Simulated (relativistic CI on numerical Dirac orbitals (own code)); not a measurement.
## Inner-shell lines of Ag24+

Calculated at this level of theory: Dirac-Coulomb-Breit CI, KLI orbitals optimised for each configuration, model QED, unscaled Slater integrals (own radial code, finite nucleus).

Configuration list (outside the closed core 2s2 2p6 3s2 3p6): 1s²3d⁵, 1s3d⁵4p. Levels of other configurations are missing.

The table holds the strongest lines. The upper levels have an inner-shell vacancy. Auger decay, open to those above the ionisation limit, is not computed, and radiative decays to configurations outside the model are missing too. Absolute energies can be off by a few tenths of a per cent, so close lines can change order. LS names give the leading component, which can be well under half, for lower levels too. Brackets number the levels in order of energy.

```csv
λ (Å),Upper,Lower,A (s⁻¹),gA (s⁻¹)
0.480804,1s3d⁵4p ⁴K°15/2 [99],1s²3d⁵ ²I13/2 [14],6.93e+13,1.11e+15
0.480564,1s3d⁵4p ⁴H°13/2 [137],1s²3d⁵ ⁴G11/2 [4],1.80e+14,2.52e+15
0.480554,1s3d⁵4p ²H°11/2 [253],1s²3d⁵ ²G9/2 [16],1.05e+14,1.26e+15
0.480553,1s3d⁵4p ⁴H°9/2 [139],1s²3d⁵ ⁴G7/2 [3],1.30e+14,1.30e+15
0.480549,1s3d⁵4p ²K°15/2 [245],1s²3d⁵ ²I13/2 [14],1.94e+14,3.10e+15
0.480549,1s3d⁵4p ²K°13/2 [223],1s²3d⁵ ²I11/2 [11],1.61e+14,2.26e+15
0.480547,1s3d⁵4p ⁴H°11/2 [156],1s²3d⁵ ⁴G9/2 [7],1.02e+14,1.23e+15
0.48054,1s3d⁵4p ²I°11/2 [299],1s²3d⁵ ²H9/2 [19],1.89e+14,2.26e+15
0.480533,1s3d⁵4p ²I°13/2 [257],1s²3d⁵ ²I13/2 [14],1.70e+14,2.39e+15
0.480529,1s3d⁵4p ²I°13/2 [357],1s²3d⁵ ²H11/2 [25],1.60e+14,2.24e+15
0.480529,1s3d⁵4p ²H°11/2 [410],1s²3d⁵ ²G9/2 [32],1.58e+14,1.89e+15
0.480529,1s3d⁵4p ²H°9/2 [306],1s²3d⁵ ²H9/2 [19],1.36e+14,1.36e+15
0.480527,1s3d⁵4p ⁴G°11/2 [159],1s²3d⁵ ⁴G11/2 [4],1.19e+14,1.43e+15
0.480522,1s3d⁵4p ²F°7/2 [407],1s²3d⁵ ²D5/2 [31],1.53e+14,1.22e+15
0.480521,1s3d⁵4p ²G°7/2 [420],1s²3d⁵ ²G7/2 [33],1.46e+14,1.16e+15
0.480516,1s3d⁵4p ²H°11/2 [368],1s²3d⁵ ²G9/2 [27],1.28e+14,1.54e+15
0.480516,1s3d⁵4p ²F°7/2 [388],1s²3d⁵ ²D5/2 [29],1.72e+14,1.38e+15
0.480503,1s3d⁵4p ²G°9/2 [419],1s²3d⁵ ²G9/2 [32],1.90e+14,1.90e+15
0.480502,1s3d⁵4p ²H°9/2 [422],1s²3d⁵ ²G7/2 [33],1.77e+14,1.77e+15
0.480485,1s3d⁵4p ²F°5/2 [451],1s²3d⁵ ²D3/2 [37],1.83e+14,1.10e+15
```

The calculation behind this took 0.58 s of wall time on one thread (processor not recorded).
